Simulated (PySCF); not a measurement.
C5H7FOSi.
Cartesian coordinates in Å at the GFN2-xTB level; atoms count from 1:
```
atom  x, y, z in Å
C1     2.782   -1.305   -1.112
C2     1.860   -0.885   -0.463
Si3    0.419   -0.265    0.518
C4     0.553    1.577    0.927
C5    -1.095   -0.483   -0.708
F6    -1.160   -1.802   -1.115
C7    -2.339   -0.093   -0.022
O8    -2.633    1.035    0.284
H9     3.589   -1.673   -1.678
H10    0.181   -1.143    1.669
H11    1.263    1.753    1.729
H12    0.882    2.152    0.064
H13   -0.410    1.974    1.236
H14   -0.920    0.121   -1.602
H15   -2.977   -0.955    0.252
```

The calculation used TDDFT PBE0/def2-SVPD, vertical, gas phase, core orbitals frozen in the response in PySCF 2.14.0, density-fitted response routines.

Ground-to-excited transition dipoles (e·a0, same axes as the geometry; the sign carries no meaning), for the states with f of 0.002 or more among the lowest 7:

| state | E (eV) | μx | μy | μz |
| --- | --- | --- | --- | --- |
| S1 | 4.217 | 0.213 | -0.048 | -0.045 |
| S2 | 5.893 | -0.255 | 0.030 | 0.010 |
| S3 | 6.025 | 0.713 | -0.264 | -0.111 |
| S4 | 6.267 | -0.253 | -0.051 | -0.012 |
| S5 | 6.447 | 0.235 | -0.065 | -0.098 |
| S6 | 6.618 | 0.613 | -0.186 | -0.067 |
| S7 | 6.713 | -0.183 | -0.060 | 0.034 |

(1) Work out the oscillator strengths.

(2) What angle do the transition dipoles of S5 and S6 make?

(3) How is the summed strength of these states shared among x, y and z?

(4) What peak molar absorption coefficient would the strongest computed level give as a lone Gaussian band 0.3 eV wide at half height?

Answers

(1) f = (2/3) ΔE |μ|² with ΔE in hartree (27.2114 eV).

```csv
state,|μ|² (au),|μ| (D),f
S1,0.050,0.57,0.005
S2,0.066,0.65,0.010
S3,0.590,1.95,0.087
S4,0.067,0.66,0.010
S5,0.069,0.67,0.011
S6,0.414,1.64,0.067
S7,0.038,0.50,0.006
```

(2) |cos θ| = |μa·μb| / (|μa| |μb|) = 0.96, so θ ≈ 16° (taken between 0 and 90°, since the signs are arbitrary).

(3) (2/3) Σ ΔE μα² gives 0.174 for x, 0.018 for y and 0.005 for z, 0.196 in all.

(4) ε(max) = 2.175×10⁸ f / FWHM, with the width in cm⁻¹. S3: 2.175×10⁸ × 0.0871 / 2420 ≈ 7800 L mol⁻¹ cm⁻¹.

One conformer stands for the species.

Cost: the TDDFT PBE0/def2-SVPD run behind this (15 atoms in its input) took 43 s of wall time on one thread of Arm Neoverse V1, with a peak memory of 0.91 GiB. The host was shared with other jobs.
